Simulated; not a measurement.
Reactions of BrF2H2NSi (`N[Si](F)(F)Br`).

Program: an electronic-structure code. Geometries: PBE0-D4/def2-TZVP. ΔE: electronic, gas phase. CCSD(T)/CBS adds triple-zeta CCSD(T) − MP2 to the extrapolated MP2 energy (def2 sets, frozen cores). This one scheme is used for every species. For Br outer-core shells are correlated without core-valence functions, which leaves a few kJ/mol of doubt a bond. Scalar relativity is left out up to krypton. Each species was taken in one conformer, which may not be the lowest.

| reaction | MP2/CBS(def2) (eV) |
| --- | --- |
| `N[Si](F)(F)Br` + NH₃ → `N[Si](N)(F)F` + HBr | 0.20 |
| `N[Si](F)(F)Br` + H–F → `F[Si](F)(F)Br` + NH₃ | -0.71 |
| `N[Si](F)(F)Br` + HCl → `N[Si](F)(F)Cl` + HBr | -0.04 |
| `N[Si](F)(F)Br` + H₂ → `N[SiH](F)Br` + H–F | 1.35 |
| `N[Si](F)(F)Br` + H₂ → `N[SiH](F)F` + HBr | 0.86 |
| `N[Si](F)(F)Br` + H–F → `N[Si](F)(F)F` + HBr | -0.55 |
| `N[Si](F)(F)Br` + H₂S → `N[Si](F)(F)S` + HBr | 0.33 |
| `N[Si](F)(F)Br` + CH₃NH₂ → `CN[Si](N)(F)F` + HBr | 0.17 |
| `N[Si](F)(F)Br` + HCl → `N[Si](F)(Cl)Br` + H–F | 0.44 |
| `N[Si](F)(F)Br` + H₂O → `N[Si](O)(F)Br` + H–F | 0.37 |

**Question.** Give the CCSD(T)/CBS values in the same order. (Estimate.)

**Answer.** Computed: 0.15, -0.73, -0.06, 1.32, 0.77, -0.62, 0.32, 0.12, 0.51, 0.38 eV.

Largest T1 diagnostic: 0.011, for `N[Si](F)(F)S`.

Wall times of runs on species here (2 to 12 atoms): PBE0-D4/def2-TZVP relaxation (19 runs), 0.15 s to 1.8 min each; PBE0-D4/def2-TZVP vibrational analysis (17 runs), 0.15 s to 6.4 min each. They ran on 2 to 4 threads of various AMD EPYC and Arm Neoverse processors (where recorded). Some hosts were shared, so the times are rough. The program was a development build.
